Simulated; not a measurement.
Nb(vinyl)4 (C8H12Nb). Charge 0, multiplicity 2. Geometry PBE0-D4/def2-SVP; atoms count from 1.

```csv
atom,x (Å),y (Å),z (Å)
Nb1,-0.049,-0.017,0.001
C2,-0.390,1.631,1.265
C3,-0.238,2.901,0.840
H4,-0.707,1.473,2.309
H5,0.075,3.143,-0.184
H6,-0.425,3.769,1.487
C7,-0.394,0.527,-1.997
C8,-1.107,1.584,-2.435
H9,0.023,-0.155,-2.759
H10,-1.558,2.310,-1.747
H11,-1.273,1.782,-3.502
C12,-1.326,-1.602,0.532
C13,-0.964,-2.563,1.406
H14,-2.340,-1.653,0.102
H15,0.027,-2.583,1.877
H16,-1.633,-3.386,1.691
C17,1.955,-0.611,0.189
C18,2.409,-1.881,0.218
H19,2.705,0.198,0.242
H20,1.734,-2.744,0.165
H21,3.477,-2.123,0.301
```

In the def2 sets Nb takes a core potential; there is no spin–orbit coupling.

Question: Estimate the Mulliken populations from the PBE0/def2-TZVP orbitals of the program.

Answer: 
| atom | charge (e) | spin (α − β) | d electrons |
| --- | --- | --- | --- |
| Nb1 | 1.21 | 0.86 | 3.03 |
| C2 | -0.43 | -0.11 | – |
| C3 | -0.28 | 0.16 | – |
| H4 | 0.13 | 0.00 | – |
| H5 | 0.15 | -0.01 | – |
| H6 | 0.13 | -0.01 | – |
| C7 | -0.41 | -0.13 | – |
| C8 | -0.29 | 0.19 | – |
| H9 | 0.13 | 0.00 | – |
| H10 | 0.14 | -0.01 | – |
| H11 | 0.13 | -0.01 | – |
| C12 | -0.43 | -0.11 | – |
| C13 | -0.28 | 0.15 | – |
| H14 | 0.13 | 0.00 | – |
| H15 | 0.15 | -0.01 | – |
| H16 | 0.13 | -0.01 | – |
| C17 | -0.41 | -0.13 | – |
| C18 | -0.29 | 0.19 | – |
| H19 | 0.13 | 0.00 | – |
| H20 | 0.14 | -0.01 | – |
| H21 | 0.13 | -0.01 | – |
Mulliken values and Mayer orders depend strongly on the basis.

Question: Where does the spin sit?

Answer: Summed by element: Nb 0.86, C 0.20, H -0.05, of 1 unpaired in all. Largest on single atoms: Nb1 0.86, C18 0.19, C8 0.19.

Question: And the Mayer bond orders between bonded heavy atoms (over 0.3)?

Answer: Nb1–C2 0.99 (2.10 Å); Nb1–C7 1.00 (2.10 Å); Nb1–C12 0.99 (2.10 Å); Nb1–C17 1.00 (2.10 Å); C2–C3 1.84 (1.35 Å); C7–C8 1.86 (1.35 Å); C12–C13 1.85 (1.35 Å); C17–C18 1.85 (1.35 Å).
